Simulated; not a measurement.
Harmonic frequencies (cm⁻¹) at PBE0-D4/def2-TZVP from the program: 59, 132, 167, 184, 198, 235, 384, 482, 546, 676, 735, 752, 803, 830, 838, 892, 943, 1206, 1276, 1441, 1442, 2249, 2586, 2691, 3054, 3143, 3149.

Each molecule was computed in one conformer, which needn't be the lowest.

Q: Which molecule is it?
A. `C1=N[CH2][AlH][Te]1`
B. `F[SiH]1C=NC1`
C. `BS[SiH](C)Cl`
D. `C=C1[SiH2]N1C`

A: C.

Wall times of runs on species here: PBE0-D4/def2-TZVP vibrational analysis (4 runs), 1.8 to 3 min each. They ran on 2 to 4 threads of Arm Neoverse V1 or Arm Neoverse V2 (where recorded). Some shared hosts; development build.
